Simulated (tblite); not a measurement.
Species: C6H7F3P2.
SMILES with atom numbers: `[CH:1]#[C:2][PH:3]/[CH:4]=[CH:5]/[PH:6][CH2:7][C:8]([F:9])([F:10])[F:11]` (hydrogens: H12 on C1; H13 on P3; H14 on C4; H15 on C5; H16 on P6; H17, H18 on C7)

Computed with GFN2-xTB (tblite), gas phase: L-BFGS steps from a force-field or distance-geometry start until the largest atomic force falls under 0.01 eV/Å.

At the end of the run (lengths in Å): P6–C7 1.882, C8–F11 1.345, P3–H13 1.407, P6–H16 1.404, P3–C4 1.820, C8–F10 1.340, C2–P3 1.765, C5–P6–C7 97.5°, P3–C4–C5 125.3°, C1–C2–P3 173.7°, C2–P3–C4 99.5°, C2–P3–C4–C5 24°, P3–C4–C5–P6 176°, C4–C5–P6–C7 -138°, H13–P3–C4–C5 120°, H16–P6–C5–C4 130°.

Question: These geometries were met on the way; a selection of coordinates is given. Order them by energy above the end point, lowest first.
A. P6–C7 1.892, C8–F11 1.341, P3–H13 1.406, P6–H16 1.403, P3–C4 1.828, C8–F10 1.336, C2–P3 1.757, C5–P6–C7 105.3°, P3–C4–C5 118.1°, C1–C2–P3 165.6°, C2–P3–C4 100.2°, C2–P3–C4–C5 81°, P3–C4–C5–P6 168°, C4–C5–P6–C7 179°, H13–P3–C4–C5 177°, H16–P6–C5–C4 85°
B. P6–C7 1.845, C8–F11 1.406, P3–H13 1.423, P6–H16 1.456, P3–C4 1.844, C8–F10 1.386, C2–P3 1.790, C5–P6–C7 112.5°, P3–C4–C5 115.8°, C1–C2–P3 179.6°, C2–P3–C4 107.3°, C2–P3–C4–C5 66°, P3–C4–C5–P6 180°, C4–C5–P6–C7 -177°, H13–P3–C4–C5 -168°, H16–P6–C5–C4 67°
C. P6–C7 1.881, C8–F11 1.346, P3–H13 1.414, P6–H16 1.408, P3–C4 1.830, C8–F10 1.339, C2–P3 1.765, C5–P6–C7 100.6°, P3–C4–C5 123.6°, C1–C2–P3 173.8°, C2–P3–C4 99.1°, C2–P3–C4–C5 75°, P3–C4–C5–P6 170°, C4–C5–P6–C7 180°, H13–P3–C4–C5 172°, H16–P6–C5–C4 87°
D. P6–C7 1.948, C8–F11 1.328, P3–H13 1.464, P6–H16 1.429, P3–C4 1.859, C8–F10 1.323, C2–P3 1.800, C5–P6–C7 107.0°, P3–C4–C5 114.7°, C1–C2–P3 170.8°, C2–P3–C4 102.8°, C2–P3–C4–C5 75°, P3–C4–C5–P6 172°, C4–C5–P6–C7 180°, H13–P3–C4–C5 -175°, H16–P6–C5–C4 78°
E. P6–C7 1.896, C8–F11 1.363, P3–H13 1.423, P6–H16 1.407, P3–C4 1.867, C8–F10 1.354, C2–P3 1.780, C5–P6–C7 105.7°, P3–C4–C5 115.6°, C1–C2–P3 163.6°, C2–P3–C4 99.1°, C2–P3–C4–C5 81°, P3–C4–C5–P6 166°, C4–C5–P6–C7 179°, H13–P3–C4–C5 -179°, H16–P6–C5–C4 84°

Answer: C (0.132 eV), A (0.219 eV), E (0.383 eV), D (0.687 eV), B (1.594 eV).

```csv
step,E above end (eV),"rms distance from the end, all atoms (Å)",largest force (eV/Å),rms shift of all bonds from the end (Å)
20,0.132,0.519,0.188,0.004
11,0.219,0.544,0.541,0.005
6,0.383,0.560,0.737,0.016
3,0.687,0.577,1.162,0.028
0,1.594,0.591,2.750,0.030
```

Rows stand in the order of the answer.

Time and hardware: the GFN2-xTB geometry optimisation behind this (18 atoms in its input) needed 2 s on one thread of Arm Neoverse N1, with a peak memory of 0.18 GiB. The host was shared with other jobs, which can slow a run.
